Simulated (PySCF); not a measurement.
# 19F chemical shifts

PySCF 2.14.0 with density-fitted response routines calculation with PBE0/pcSseg-1 with gauge-including orbitals and geometry from GFN2-xTB; non-relativistic, no solvent model, one conformer, fast rotation and ring inversion assumed for equivalent nuclei.

Shieldings were converted by a linear fit to measured shifts: 19F: δ = 146.13 − 0.903σ +14.6 on sp3 carbon (rms 6.0 ppm, 223 shifts, 7.0 ppm with the 5 outliers that the fit left out vs CFCl3, solution or neat liquid). A few per cent of atoms miss by over 2 rms, more outside the fitted compound classes.

Question: Give the 19F shifts of `FC[C@@H]1[SiH2][C@@H]1C(F)=C(F)F`, `F[C@H]1[SiH2]CC=C1C(F)(F)F`, `C=C[Si@@H]1C[C@@]1(F)C(F)(F)F`, `FC(F)=C(F)[C@@H]1C[C@@H](F)[SiH2]1`, `FC[C@@H]1[SiH2][C@H]1C(F)=C(F)F`, `CC#C[C@@H](F)/C=C/[C@@H](C)F`, `C[C@@]1(F)C=CC(CF)=CC1`, `F[C@@H]1CC=C1[C@H](F)C1CC1`.

Answer: 
| compound | environment | δ (ppm) |
| --- | --- | --- |
| [F:1][CH2:2][C@@H:3]1[SiH2:4][C@@H:5]1[C:6]([F:7])=[C:8]([F:9])[F:10] | F9: vinylic fluorine | -101.9 |
| [F:1][CH2:2][C@@H:3]1[SiH2:4][C@@H:5]1[C:6]([F:7])=[C:8]([F:9])[F:10] | F10: vinylic fluorine | -126.6 |
| [F:1][CH2:2][C@@H:3]1[SiH2:4][C@@H:5]1[C:6]([F:7])=[C:8]([F:9])[F:10] | F7: vinylic fluorine | -171.5 |
| [F:1][CH2:2][C@@H:3]1[SiH2:4][C@@H:5]1[C:6]([F:7])=[C:8]([F:9])[F:10] | F1: fluorine on an sp3 carbon | -216.6 |
| [F:1][C@H:2]1[SiH2:3][CH2:4][CH:5]=[C:6]1[C:7]([F:8])([F:9])[F:10] | F8/9/10: fluorine of a CF3 group (×3) | -66.5 |
| [F:1][C@H:2]1[SiH2:3][CH2:4][CH:5]=[C:6]1[C:7]([F:8])([F:9])[F:10] | F1: fluorine on an sp3 carbon | -200.9 |
| [CH2:1]=[CH:2][Si@@H:3]1[CH2:4][C@@:5]1([F:6])[C:7]([F:8])([F:9])[F:10] | F8/9/10: fluorine of a CF3 group (×3) | -72.3 |
| [CH2:1]=[CH:2][Si@@H:3]1[CH2:4][C@@:5]1([F:6])[C:7]([F:8])([F:9])[F:10] | F6: fluorine on an sp3 carbon | -213.4 |
| [F:1][C:2]([F:3])=[C:4]([F:5])[C@@H:6]1[CH2:7][C@@H:8]([F:9])[SiH2:10]1 | F3: vinylic fluorine | -107.9 |
| [F:1][C:2]([F:3])=[C:4]([F:5])[C@@H:6]1[CH2:7][C@@H:8]([F:9])[SiH2:10]1 | F1: vinylic fluorine | -123.4 |
| [F:1][C:2]([F:3])=[C:4]([F:5])[C@@H:6]1[CH2:7][C@@H:8]([F:9])[SiH2:10]1 | F5: vinylic fluorine | -183.4 |
| [F:1][C:2]([F:3])=[C:4]([F:5])[C@@H:6]1[CH2:7][C@@H:8]([F:9])[SiH2:10]1 | F9: fluorine on an sp3 carbon | -208.7 |
| [F:1][CH2:2][C@@H:3]1[SiH2:4][C@H:5]1[C:6]([F:7])=[C:8]([F:9])[F:10] | F10: vinylic fluorine | -104.3 |
| [F:1][CH2:2][C@@H:3]1[SiH2:4][C@H:5]1[C:6]([F:7])=[C:8]([F:9])[F:10] | F9: vinylic fluorine | -123.9 |
| [F:1][CH2:2][C@@H:3]1[SiH2:4][C@H:5]1[C:6]([F:7])=[C:8]([F:9])[F:10] | F7: vinylic fluorine | -162.6 |
| [F:1][CH2:2][C@@H:3]1[SiH2:4][C@H:5]1[C:6]([F:7])=[C:8]([F:9])[F:10] | F1: fluorine on an sp3 carbon | -198.3 |
| [CH3:1][C:2]#[C:3][C@@H:4]([F:5])/[CH:6]=[CH:7]/[C@@H:8]([CH3:9])[F:10] | F5: fluorine on an sp3 carbon | -186.7 |
| [CH3:1][C:2]#[C:3][C@@H:4]([F:5])/[CH:6]=[CH:7]/[C@@H:8]([CH3:9])[F:10] | F10: fluorine on an sp3 carbon | -189.2 |
| [CH3:1][C@@:2]1([F:3])[CH:4]=[CH:5][C:6]([CH2:7][F:8])=[CH:9][CH2:10]1 | F3: fluorine on an sp3 carbon | -125.3 |
| [CH3:1][C@@:2]1([F:3])[CH:4]=[CH:5][C:6]([CH2:7][F:8])=[CH:9][CH2:10]1 | F8: fluorine on an sp3 carbon | -230.6 |
| [F:1][C@@H:2]1[CH2:3][CH:4]=[C:5]1[C@H:6]([F:7])[CH:8]1[CH2:9][CH2:10]1 | F1: fluorine on an sp3 carbon | -176.3 |
| [F:1][C@@H:2]1[CH2:3][CH:4]=[C:5]1[C@H:6]([F:7])[CH:8]1[CH2:9][CH2:10]1 | F7: fluorine on an sp3 carbon | -177.9 |

Time and hardware: 8 timed runs behind this (PBE0/pcSseg-1 NMR shielding; inputs of 16 to 20 atoms) needed 50 to 85 s of wall time each (median 76 s), on one thread of Arm Neoverse N1 or Arm Neoverse V1. The hosts were shared with other jobs.
